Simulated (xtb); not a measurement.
xtb input:

```bash
xtb mol.xyz --gfn 2 --sp --chrg -1 --uhf 0
```
mol.xyz:
```
1

Cs     0.00000000     0.00000000     0.00000000
```

Question: Which total energy does the run end on?

Answer: -0.25891 Eh (GFN2-xTB).
